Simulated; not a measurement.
A set of 12 reactions (group exchange), with CCSD(T)/CBS values in kJ/mol:

```tsv
reaction	ΔE
`[CH3][SnH]([CH3])[Cl]` + `C#CC1C=C1C` → `C#[C][SnH]([CH3])[Cl]` + `CC1=CC1C`	0.8
`BN(B)[SiH2]F` + CH₄ → `BN(B)[SiH2]C` + H–F	146.6
`C=C(C)c1ccccc1` + `CCC(C)C` → `CC(C)C(C)C` + `C=Cc1ccccc1`	8.1
`N[SiH2]S[SiH](N)F` + `C[SiH2]N` → `C[SiH](N)[SiH2]N` + `N[SiH](F)S`	86.5
`BN(B)[SiH2]F` + `O=C[SiH2]Br` → `B[SiH](Br)C=O` + `BN[SiH2]F`	106.0
`FC/C=C/C(F)F` + BH₃ → `BC(F)F` + `C=CCF`	0.8
`CN[BH][SnH3]` + `[CH3][SbH2]` → `[CH3][SbH][CH3]` + `N[BH][SnH3]`	-51.3
`B[SiH]([SiH3])[SiH3]` + CH₄ → `B[SiH](C)[SiH3]` + SiH₄	26.3
`[SiH3][SiH]1N[SiH2]1` + `[ZnH2]` → `[ZnH][SiH]1N[SiH2]1` + SiH₄	-93.1
`CN[BH][SnH3]` + `Cl[SiH](Cl)Cl` → `Cl[Si](Cl)(Cl)[SnH3]` + `BNC`	-25.7
`[TeH][SiH]1CC1` + `O[SiH2]F` → `O[SiH](F)[TeH]` + `C1C[SiH2]1`	8.5
`N[SiH2]C[SiH3]` + `[SiH3][CH2][InH2]` → `[SiH3][SiH2][CH2][InH2]` + `C[SiH2]N`	-5.4
```

Program: an electronic-structure code. Geometries: PBE0-D4/def2-TZVP. ΔE: electronic, gas phase. CCSD(T)/CBS adds triple-zeta CCSD(T) − MP2 to the extrapolated MP2 energy (def2 sets, frozen cores). This one scheme is used for every species. Functionals use def2-TZVPP. def2 core potentials past Kr. For Br, In, Sb, Sn, Te outer-core shells are correlated without core-valence functions, which leaves a few kJ/mol of doubt a bond. Scalar relativity is left out up to krypton. One conformer a species, not always the lowest. Close contacts that the SMILES don't draw, and that count in the energies: H···Si 1.63 Å in `[SiH3][SiH]1N[SiH2]1`.

Q: Give the mean, mean absolute and largest difference (level minus CCSD(T)/CBS, kJ/mol) for: PBE-D4, r2SCAN-D4, PBE0-D4, ωB97X-V, ωB97M-V, B2PLYP, PBE, r2SCAN, MP2/def2-TZVPP, SCS-MP2/def2-TZVPP, CCSD/def2-TZVPP, MP2/def2-QZVPP, SCS-MP2/def2-QZVPP, HF/CBS(def2). (An estimate is asked.)

A: The calculation gave: 
```
             level  mean  mean absolute  largest
            PBE-D4  -1.8            9.2    -17.5
         r2SCAN-D4   0.2            3.8     -9.8
           PBE0-D4  -0.8            6.0    -10.1
           ωB97X-V  -0.1            3.2      7.6
           ωB97M-V   1.4            3.8      9.0
            B2PLYP   1.4            3.5     11.1
               PBE  -1.9            8.4    -18.2
            r2SCAN   0.1            4.0     -9.9
    MP2/def2-TZVPP   2.2            4.4     10.1
SCS-MP2/def2-TZVPP   2.4            5.4     13.4
   CCSD/def2-TZVPP   1.2            3.1      7.7
    MP2/def2-QZVPP   1.5            4.4      9.5
SCS-MP2/def2-QZVPP   1.7            4.9     10.9
      HF/CBS(def2)   3.6           10.0     30.7
```

The largest T1 diagnostic in the set is 0.017, for `[SiH3][SiH]1N[SiH2]1` (customary mark 0.02).

CCSD(T)/CBS is a level of theory with its own doubt, and the functionals carry their triple-zeta basis error, so these figures describe this set and don't rank the functionals.

Wall-clock times of runs on species here (2 to 20 atoms): PBE-D4/def2-TZVPP single point (43 runs), 0.2 to 20 s each on 2 to 4 threads, plus one NVIDIA H100 GPU for 6 of the runs; CCSD(T)/def2-QZVPP single point (6 runs), 0.75 to 12 s each on 2 threads, plus one NVIDIA H100 GPU for 2 of the runs; MP2/def2-QZVPP single point (35 runs), 3.4 to 57 s each on 2 to 4 threads, plus one NVIDIA H100 GPU for 6 of the runs; PBE0-D4/def2-TZVP vibrational analysis (36 runs), 1.2 s to 6.9 min each on 2 to 4 threads, plus one NVIDIA H100 GPU for one of the runs. They ran on various AMD EPYC, Arm Neoverse and Intel Xeon processors (where recorded). Some hosts and some GPUs were shared, so the times are rough. The program was a development build.
